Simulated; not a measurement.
Initial-state core-level shifts of neutral darmstadtium when its valence configuration changes from [Rn] 5f14 6d9 7s1. All-electron calculation, Dirac Kohn-Sham, PBEsol, spin-unpolarised, spherical densities, finite nucleus; open shells fill j = l - 1/2 first; Fermi nuclear charge, rms radius 6.05 fm (estimated from 0.836 A^(1/3) + 0.57 fm). Program: a radial shooting solver on a logarithmic mesh with Libxc functionals. Shifts are changes of the shell-averaged eigenvalues in eV (positive: less bound); the change of the density at the nucleus, which sets a Mossbauer isomer shift, is in e/bohr^3, on a base of 2.913e+07.

valence	1s	2p	4p	5d	density at nucleus
5f13.5 6d9 7s1 7p0.5	-5.065	-5.356	-5.627	-4.907	+519
5f12 6d9 7s1 7p2	-20.974	-22.227	-23.299	-20.175	+2242
5f13 6d9 7s1 7p1	-10.258	-10.855	-11.395	-9.915	+1066
5f14 6d9 7p1	-1.277	-1.244	-1.259	-1.256	-1082
5f13 6d10 7s1	-7.564	-8.050	-8.586	-7.110	+788
5f13 6d10 7p1	-8.879	-9.329	-9.881	-8.403	-342
5f14 6d8 7s1 7p1	-2.529	-2.634	-2.641	-2.642	+261
5f13.5 6d10 7p0.5	-3.821	-3.978	-4.256	-3.532	-800
5f13.5 6d9.5 7s1	-3.761	-4.001	-4.268	-3.548	+392

Time and hardware: 10 timed runs behind this needed 0.2 to 0.22 s of wall time each (median 0.21 s), on one thread (processor not recorded).
